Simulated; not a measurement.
Dispersion coefficients C6 (hartree bohr^6) between ground-configuration atoms and ions, from the Casimir-Polder integral (3/pi) of alpha_A(iw) alpha_B(iw). Calculated with a radial shooting solver on a logarithmic mesh with Libxc functionals: non-relativistic Kohn-Sham, LB94 model potential, spin-polarised, spherical densities, point nucleus; open shells are filled with parallel spins first (spin-orbit coupling, left out, can overturn this in heavy ions). Response by self-consistent Sternheimer equations with the Hartree and adiabatic LDA kernel. For heavy and open-shell atoms this level of theory can miss by tens of per cent.

C6     Co3+     Be    Zn+   Zr3+   Ti2+     Mo     Ar     Ge
Co3+  4.190
Be    18.73  250.3
Zn+   12.52  109.1  55.22
Zr3+  9.394  53.14  32.24  22.47
Ti2+  7.250  42.26  25.24  17.37  13.44
Mo    35.02  381.2  177.0  94.50  74.52  597.3
Ar    14.82  106.3  58.95  37.65  29.21  180.3  66.93
Ge    26.30  271.6  130.0  70.94  55.79  429.5  135.2  313.7

Static polarisabilities (bohr^3): Co3+ ([Ar] 3d6) 1.729, Be ([He] 2s2) 42.88, Zn+ ([Ar] 3d10 4s1) 14.34, Zr3+ ([Kr] 4d1) 5.305, Ti2+ ([Ar] 3d2) 4.368, Mo ([Kr] 4d5 5s1) 62.26, Ar ([Ar]) 11.44, Ge ([Ar] 3d10 4s2 4p2) 38.28. The combination rule 2 Ca Cb / ((alpha_b/alpha_a) Ca + (alpha_a/alpha_b) Cb) gives 11.18 for Zn+-Co3+, against 12.52 from the integral.

Run times: 8 timed runs behind this took 0.2 to 4.5 s of wall time each (median 1 s), on one thread (processor not recorded).
